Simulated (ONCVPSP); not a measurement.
Th (Z = 90), ONCV: configuration errors across variants

thorium, optimised norm-conserving Vanderbilt (ONCV), made with ONCVPSP 4.0.1 (PBE, fully relativistic). Core [Xe] 4f14, reference 5d10 6s2 6p6 6d2 7s2. Waves: 6s+7s: rc 2.65 bohr, ncon 4, nbas 9, qcut 5.3 1/bohr, 2 projectors; 6p: rc 3.05 bohr, ncon 4, nbas 7, qcut 5 1/bohr, 1 projector; 5d+6d: rc 1.80 bohr, ncon 4, nbas 9, qcut 7.7 1/bohr, 2 projectors; f scattering state at 0.08 Ha: rc 2.75 bohr, ncon 4, nbas 7, qcut 3.6 1/bohr, 2 projectors, debl 3 Ha. Local part: polynomial inside 1.55 bohr (lpopt 5, dvloc0 4 Ha). Core correction: none.

Open shells are filled in proportion to 2j + 1.

In the f channel the program set the typed energies aside and used -0.125, 2.875 Ha (j = l + 1/2; the other j can differ).

All-electron excitation energies from the reference (eV): (1) 5d10 6s2 6p6 6d2 7s1 6.890; (2) 5d10 6s2 6p6 6d2 7s0 19.067; (3) 5d10 6s2 6p6 6d1 7s0 37.837; (4) 5d10 6s2 6p6 6d2 7s0 7p1 10.814.

Errors AE − PS in meV (a dash: test not solved or not reliable):

| change | (1) | (2) | (3) | (4) | bound ghosts | GHOST(+) flags above zero |
| --- | --- | --- | --- | --- | --- | --- |
| base | -0.3 | -1.6 | +9.8 | +340 | none | s |
| p: rc 2.66 | -0.5 | -3.0 | +3.2 | +215 | none | s |
| p: rc 3.1 | -0.3 | -1.5 | +11 | +351 | none | s |
| p: rc 3.52 | -0.2 | -0.4 | +15 | +411 | none | s |
| p: rc 3.88 | -0.1 | +0.5 | +20 | +460 | none | s |
| p: rc 4.44 | -0.3 | -2.4 | +9.7 | +299 | none | s |

(1) Give the same row for: p: rc 2.08.

## Answers

(1) -0.6, -3.9, -2.4, +90; bound ghosts: none; GHOST(+) flags above zero: s.

Timing: 7 timed runs behind this needed 10 to 12 s of wall time each (median 11 s), on one thread (processor not recorded).
